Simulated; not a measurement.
The americium ion Am55+, configuration [Kr] 4d4.

All-electron calculation, non-relativistic Kohn-Sham, LB94 model potential, spin-polarised, spherical densities, point nucleus; open shells are filled with parallel spins first (spin-orbit coupling, left out, can overturn this in heavy ions); relativity is left out, which matters for an element this heavy. Program: a radial shooting solver on a logarithmic mesh with Libxc functionals.

Energy parts (hartree):
| part | energy |
|---|---|
| kinetic | 25430.1115 |
| electron-nucleus | -55452.5766 |
| Hartree | 4949.9480 |
(The LB94 potential has no energy functional, so no total or exchange-correlation energy is given.)

Orbitals (lengths in bohr, moments of r in powers of bohr; r(max) is where P^2 peaks):
orbital  occ.  eigenvalue (hartree)  <1/r>      <r>      <r^2>   r(max)
1s down     1             -4064.124  94.48  0.01590  0.0003378  0.01057
1s up       1             -4064.110  94.48  0.01590  0.0003378  0.01057
2s up       1             -799.9184  22.45  0.06641   0.005162  0.05708
2s down     1             -799.7965  22.46  0.06640   0.005161  0.05707
2p up       3             -778.6612  22.51  0.05596   0.003785  0.04415
2p down     3             -778.5972  22.52  0.05595   0.003783  0.04414
3s down     1             -280.9166  9.010   0.1625    0.03000   0.1529
3s up       1             -280.8903  9.016   0.1625    0.03000   0.1529
3p up       3             -270.7407  8.981   0.1537    0.02724   0.1430
3p down     3             -270.7226  8.974   0.1538    0.02725   0.1431
3d up       5             -252.0353  8.911   0.1329    0.02045   0.1111
3d down     5             -251.9059  8.905   0.1330    0.02048   0.1112
4s up       1             -135.8666  4.544   0.3175     0.1131   0.3147
4s down     1             -135.4515  4.547   0.3174     0.1130   0.3145
4p up       3             -131.1707  4.502   0.3125     0.1103   0.3089
4p down     3             -130.7661  4.507   0.3123     0.1102   0.3087
4d up       4             -122.8159  4.417   0.2985     0.1018   0.2911
4d down     0             -122.4673  4.429   0.2981     0.1015   0.2905

The highest occupied level is 4d up at -3342.0 eV. Spin moment in Bohr magnetons: 4. Summed over all electrons, <r^2> = 1.756 bohr^2, which gives a Langevin (diamagnetic) susceptibility term of -1.39 x 10^-6 cm^3/mol. The spin density at the nucleus is -3.48 e/bohr^3 (1s 1.28, 2s -12.55, 3s 12.54, 4s -4.75).

The calculation behind this took 0.14 s of wall time on one thread (processor not recorded).
